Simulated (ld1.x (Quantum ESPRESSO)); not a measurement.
**Building the TM potential for niobium (Nb) (Wu–Cohen, fully relativistic).**

ld1.x (Quantum ESPRESSO) 7.5 input, shortened:

```
&input
   title='Nb', zed=41., rel=2, dft='WC', iswitch=3,
   config='[Kr] 4d4 5s1 5p0', rel_dist='average'
 /
 &inputp
   pseudotype=2, tm=.true., lloc=2,
   nlcc=.false.
 /
3
5S  1  0   1.00   0.00  2.80  2.80  0.0
4P  2  1   6.00   0.00  1.20  1.20  0.0
4D  3  2   4.00   0.00  2.55  2.55  0.0
 &test
   configts(1)='4p6 4d4 5s1 5p0'
 /
```

Open shells are filled in proportion to 2j + 1 (rel_dist='average').

All-electron outer shells of the reference configuration (Wu–Cohen, scalar-relativistic, ld1.x):

```csv
shell,level (eV),outermost node (bohr),outermost maximum (bohr)
3d,-196.33,–,0.33
4s,-58.37,0.53,1.02
4p,-34.49,0.54,1.12
5s,-4.02,1.40,3.08
4d,-3.05,0.55,1.51
5p,-1.06,1.62,4.15
```

Results:

```json
{"Cutoffs needed": "70 Ry and 120 Ry (the cutoffs (Ry, on a coarse ladder) from which the occupation-weighted sum of valence levels, in a spherical-Bessel basis at the reference potential, stays within 10 and 1 mRy of its value at 400 Ry)", "Ghost test": "ghost state, extra bound levels that the all-electron valence spectrum of the same l lacks: s at -46.6 eV; a true bound ghost makes a file unfit for plane-wave use (spherical-Bessel basis up to 400 Ry, 20 bohr box)", "Largest excitation error": "+43 meV (all-electron minus pseudo) for 4p6 4d2 5s0 5p0, out of 7 test configurations"}
```

Generation and tests took about 4 s on one core of a shared server CPU.
